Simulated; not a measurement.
A set of 12 reactions (redistribution), with CCSD(T)/CBS values in kJ/mol:

```csv
reaction,ΔE
`[NH2][Ga]([NH2])[Br]` + `B[SiH2]F` → `[NH2][Ga]([NH2])[F]` + `B[SiH2]Br`,78.4
`CS[SiH](O)F` + `[CH3][GeH]([F])[SH]` → `CS[SiH](F)S` + `[CH3][GeH]([OH])[F]`,55.7
`NC[O][SbH2]` + `CB[SiH2]CC` → `CC[SiH2][SbH2]` + `CBOCN`,-198.5
`N[SiH2]C(F)[TeH]` + `[SiH3]P` → `P[TeH]` + `N[SiH2]C(F)[SiH3]`,-21.0
`CS[SiH]` + `F[SiH2]O[SiH3]` → `F[SiH]` + `CS[SiH2]O[SiH3]`,59.6
`O=C[SiH2][SiH2][SiH3]` + `C[BH][GeH3]` → `C[SiH2]C=O` + `[SiH3][SiH2][BH][GeH3]`,17.6
`PP` + `O[SiH]([SiH3])[TeH]` → `O[SiH]([SiH3])P` + `P[TeH]`,16.2
`BOB` + `FCOB[SiH3]` → `BOB[SiH3]` + `BOCF`,-1.1
`OB1CO1` + `[NH2][W](=[O])(=[O])[Cl]` → `NB1CO1` + `[O]=[W](=[O])([OH])[Cl]`,-5.5
`C[O][AlH][SH]` + `FC([SiH3])CCl` → `C[O][AlH][CH2]Cl` + `FC([SiH3])S`,125.8
`C[CH2][Sn][F]` + `C[Si](C)(F)Br` → `C[CH2][Sn][Br]` + `C[Si](C)(F)F`,-104.2
`[GeH3][CH2][TeH]` + `FC=[Se]` → `[Se]=C[TeH]` + `F[CH2][GeH3]`,27.9
```

Computed with an electronic-structure code on PBE0-D4/def2-TZVP structures; ΔE is electronic, products minus reactants. CBS: MP2 limit from def2 TZ/QZ plus the TZ coupled-cluster correction, frozen cores. This one scheme is used for every species. DFT in def2-TZVPP. B3LYP here is the variant with VWN-RPA as its local correlation; programs differ in this. def2 core potentials past Kr. For Br, Ga, Ge, Sb, Se, Sn, Te, W outer-core shells are correlated without core-valence functions, which leaves a few kJ/mol of doubt a bond. Scalar relativity is left out up to krypton. One conformer a species, not always the lowest. Close contacts that the SMILES don't draw, and that count in the energies: Cl···Al 2.55 Å in `C[O][AlH][CH2]Cl`.

(1) Give the mean, mean absolute and largest difference (level minus CCSD(T)/CBS, kJ/mol) for: r2SCAN-D4, PBE0-D4, ωB97M-V, PBE, PBE0, B3LYP, HF/def2-TZVPP, SCS-MP2/def2-TZVPP, CCSD/def2-TZVPP, CCSD(T)/def2-TZVPP, SCS-MP2/def2-QZVPP, HF/CBS(def2), MP2/CBS(def2), CCSD/CBS(def2). (An estimate is asked.)

The largest T1 diagnostic in the set is 0.022, for `[O]=[W](=[O])([OH])[Cl]` (customary mark 0.02).

CCSD(T)/CBS is a level of theory with its own doubt, and the functionals carry their triple-zeta basis error, so these figures describe this set and don't rank the functionals.

Answers

(1) The calculation gave: 
| level | mean | mean absolute | largest |
| --- | --- | --- | --- |
| r2SCAN-D4 | -0.4 | 3.3 | 9.2 |
| PBE0-D4 | -1.1 | 2.6 | -4.6 |
| ωB97M-V | -1.1 | 3.1 | -7.2 |
| PBE | -1.2 | 5.7 | 11.0 |
| PBE0 | -1.3 | 3.4 | 7.0 |
| B3LYP | -2.2 | 4.2 | -11.6 |
| HF/def2-TZVPP | -2.0 | 8.6 | -19.3 |
| SCS-MP2/def2-TZVPP | -0.7 | 1.2 | 2.6 |
| CCSD/def2-TZVPP | -0.7 | 2.1 | -5.7 |
| CCSD(T)/def2-TZVPP | -0.3 | 0.8 | -2.9 |
| SCS-MP2/def2-QZVPP | -0.5 | 1.0 | -2.6 |
| HF/CBS(def2) | -1.9 | 8.2 | -19.1 |
| MP2/CBS(def2) | -0.2 | 1.5 | -6.9 |
| CCSD/CBS(def2) | -0.3 | 1.5 | 3.6 |

Wall times of runs on species here (3 to 16 atoms): PBE0-D4/def2-TZVPP single point (47 runs), 0.4 to 7 s each on 2 to 4 threads; B97M-V/def2-TZVPP single point (33 runs), 1.2 to 14 s each on 2 to 4 threads; wB97M-V/def2-TZVPP single point (47 runs), 1.6 to 22 s each on 2 to 4 threads; PBE0-D4/def2-TZVP relaxation (47 runs), 3 s to 3.6 min each on 2 to 4 threads, plus one NVIDIA H100 GPU for 2 of the runs; CCSD(T)/def2-QZVPP single point (4 runs), 4.4 to 71 s each on 2 to 4 threads, plus one NVIDIA H100 GPU for one of the runs; CCSD(T)/def2-TZVPP single point (47 runs), 0.75 s to 8.6 min each on 2 to 4 threads, plus one NVIDIA H100 GPU for 2 of the runs. They ran on various AMD EPYC, Arm Neoverse and Intel Xeon processors (where recorded). Some hosts and some GPUs were shared, so the times are rough. The program was a development build.
